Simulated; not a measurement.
The numbers below are computed, except where a source is named.
Kinetic energies: the exact non-interacting value of the Kohn-Sham orbitals and orbital-free approximations, in hartree. Species: Ba10+ [Kr] 4d10; Fr+ [Rn]. Code: a radial shooting solver on a logarithmic mesh with Libxc functionals. Model: non-relativistic Kohn-Sham, exchange-only LDA, spin-polarised, spherical densities, point nucleus. Every spin shell is full or empty, so the densities are truly spherical. Functionals are evaluated on that one density, not self-consistently.

functional      Ba10+      Fr+
exact         7850.02  22461.1
Thomas-Fermi   7445.5    21455
TF + vW/9      7796.1    22313
TF + vW/5      8076.6    23000
LC94           7853.7    22469
APBEK          7857.3    22474
Thakkar        7800.6    22283
Pearson        7778.1    22281
LKT            9299.2    25923
PG1            8987.3    25158
Ernzerhof      7817.4    22358

Of two timed runs behind this, the shorter needed 0.26 s of wall time and the longer 0.41 s, on one thread (processor not recorded).
